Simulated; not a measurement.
Coupled-cluster diagnostics for AlCl2Me (CH₃AlCl₂).

Geometry of the singlet (PBE0-D4/def2-SVP):

```csv
atom,x (Å),y (Å),z (Å)
Al1,-0.0381,-0.9511,0.0741
Cl2,-0.2307,-2.1813,-1.6159
Cl3,0.1117,-1.9354,1.9221
C4,0.0193,0.9736,-0.0693
H5,1.0500,1.3002,-0.2874
H6,-0.2930,1.4602,0.8671
H7,-0.6191,1.3338,-0.8907
```

Correlated methods freeze 16 core orbitals.

**Question.** Estimate the CCSD(T) correlation energy, the shares of MP2 and (T), T1 and the reference's ⟨S²⟩ for: charge 0, singlet, own geometry in def2-TZVPP; charge 1, doublet, vertical in def2-TZVPP; and the rough time on 4 threads of Arm Neoverse V2 on a shared host.

**Answer.** 
```tsv
state	basis	correlation (eV)	MP2 share (%)	(T) share (%)	T1	⟨S²⟩ (pure)	wall time
charge 0, singlet, own geometry	def2-TZVPP	-19.112	89.1	3.9	0.009	0.00 (0.00)	24 s
charge 1, doublet, vertical	def2-TZVPP	-18.334	87.6	4.2	0.033	0.76 (0.75)	5.9 min
```
Customary marks for T1 are 0.02 (closed shells), 0.045 (open shells) and about 0.05 (3d metals). T1 exceeds 0.02 in 1 of 2 rows and 0.045 in 0; the higher it lies, the less the single-reference result can be trusted.
